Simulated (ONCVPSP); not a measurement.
**Before and after: ONCV potential for protactinium (Pa)**

```
Element                 : Pa (Z = 91)
Generator               : ONCVPSP 4.0.1
Type                    : optimised norm-conserving Vanderbilt (ONCV)
Functional              : PBEsol
Relativity              : scalar-relativistic
Frozen core             : [Xe] 4f14
Valence charge          : 23
Reference configuration : 5d10 5f2 6s2 6p6 6d1 7s1 (charge +1)
Partial waves           : 6s+7s: rc 2.70 bohr, ncon 3, nbas 7, qcut 3.9 1/bohr, 2 projectors; 6p: rc 2.60 bohr, ncon 4, nbas 8, qcut 5.8 1/bohr, 2 projectors, debl 0.4 Ha; 5d+6d: rc 1.45 bohr, ncon 4, nbas 9, qcut 10.4 1/bohr, 2 projectors; 5f: rc 1.75 bohr, ncon 4, nbas 9, qcut 11.5 1/bohr, 2 projectors, debl 4 Ha
Local potential         : polynomial inside 0.95 bohr (lpopt 5, dvloc0 0 Ha)
Core correction         : Teter function fitted to the true core (icmod 2), fcfact 0.65
```

In the p channel the program set the typed energies aside and used -1.043, 0.250 Ha.

All-electron outer shells of the reference configuration (PBEsol, scalar-relativistic, ld1.x):

| shell | level (eV) | outermost node (bohr) | outermost maximum (bohr) |
| --- | --- | --- | --- |
| 5p | -202.79 | 0.41 | 0.71 |
| 5d | -99.02 | 0.43 | 0.82 |
| 6s | -51.71 | 0.80 | 1.39 |
| 6p | -28.39 | 0.91 | 1.65 |
| 7s | -9.16 | 1.79 | 3.41 |
| 5f | -8.30 | 0.45 | 1.11 |
| 6d | -7.84 | 1.10 | 2.40 |

Change: d: rc 1.68.

Cutoffs: the cutoffs (Ha) at which the residual kinetic energy of the hardest occupied pseudo-wave falls to 1 and 0.1 mHa per electron; they do not see the model core or the augmentation charge, which bear on the density cutoff. Errors are all-electron minus pseudo energies relative to the spin-unpolarised reference configuration.

Q: How do hardness, ghosts and transferability respond?

A: The potential gets neither clearly harder nor softer (42 Ha and 49 Ha → 42 Ha and 49 Ha); the bound ghosts move from p, s to d, p, s; the errors of the 4 common tests hardly move.

```tsv
quantity	base	changed
cutoff, loose	42 Ha	42 Ha
cutoff, tight	49 Ha	49 Ha
loose cutoff by channel	s 5.0 Ha, p 9.7 Ha, d 41 Ha, f 42 Ha	s 5.0 Ha, p 9.7 Ha, d 38 Ha, f 42 Ha
bound ghosts	s, p	s, p, d
GHOST(+) flags under 300 eV	s at 31.5 eV	s at 31.5 eV
error for 5d10 5f2 6s2 6p6 6d1 7s2, meV [ΔE -6.63 eV]	+3.0	+3.0
error for 5d10 5f2 6s2 6p6 6d1 7s0, meV [ΔE 11.81 eV]	-7.0	-7.1
error for 5d10 5f2 6s2 6p6 6d0 7s0, meV [ΔE 29.67 eV]	-13	-13
error for 5d10 5f2 6s2 6p6 6d2 7s0, meV [ΔE 1.40 eV]	-6.5	-6.9
s: phases at 2.74 bohr within 0.05 rad from the reference energy up to (Ha; the scan ends near 5)	1.0	1.0
p: phases at 2.64 bohr within 0.05 rad from the reference energy up to (Ha; the scan ends near 5)	4.2	4.2
f: phases at 1.78 bohr within 0.05 rad from the reference energy up to (Ha; the scan ends near 5)	to the end of the scan	to the end of the scan
rms error of d²Exc/dni dnj with the model core, mHa	1.73	1.74
```

 A true bound ghost makes a file unfit for plane-wave use even where its test errors are small: the radial tests pick states by their node count and pass the ghost by.

Time and hardware: two timed runs behind this took 6.7 s of wall time each, on one thread (processor not recorded).
